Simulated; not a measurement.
Calculated with an electronic-structure code (gas phase, PBE0-D4/def2-TZVP geometries, no zero-point term in ΔE). CCSD(T)/CBS adds triple-zeta CCSD(T) − MP2 to the extrapolated MP2 energy (def2 sets, frozen cores). DFT in def2-TZVPP. B3LYP here is the variant with VWN-RPA as its local correlation; programs differ in this. For Ge outer-core shells are correlated without core-valence functions, which leaves a few kJ/mol of doubt a bond. Scalar relativity is left out up to krypton.

Consider the redistribution: `[SiH3][B]1[O][GeH2]1` + `[CH3][Al]([F])[F]` → `[F][Al]([F])[SiH3]` + `C[B]1[O][GeH2]1`.

Task: Is it downhill or uphill in electronic energy at CCSD(T)/CBS, and by how much? (An estimate is asked.)

Result: The calculation gave: Downhill: ΔE = -18.3 kJ/mol.

Task: What do these levels give: PBE-D4, PBE0-D4, ωB97X-V, ωB97M-V, B2PLYP, PBE, B3LYP, SCS-MP2/def2-TZVPP, MP2/def2-QZVPP, SCS-MP2/def2-QZVPP, MP2/CBS(def2), CCSD/CBS(def2)? (Estimate.)

Result: the program gave: PBE-D4 -23.9, PBE0-D4 -25.6, ωB97X-V -23.5, ωB97M-V -18.3, B2PLYP -18.7, PBE -24.6, B3LYP -20.4, SCS-MP2/def2-TZVPP -17.0, MP2/def2-QZVPP -16.1, SCS-MP2/def2-QZVPP -16.6, MP2/CBS(def2) -15.8, CCSD/CBS(def2) -20.0 kJ/mol.

Largest T1 diagnostic among the species: 0.016.

In def2-TZVPP, CCSD(T) changes the Hartree–Fock value by +7.3 kJ/mol (the triples alone add +1.7 kJ/mol) and MP2 changes it by +9.8 kJ/mol.

Wall times of runs on species here (7 to 9 atoms): PBE-D4/def2-TZVPP single point (4 runs), 1.7 to 3.2 s each on 2 to 4 threads; PBE0-D4/def2-TZVP vibrational analysis (3 runs), 55 s to 2.4 min each on 2 threads. They ran on Arm Neoverse V1 or Arm Neoverse V2 (where recorded). Some hosts were shared, and the program was a development build.
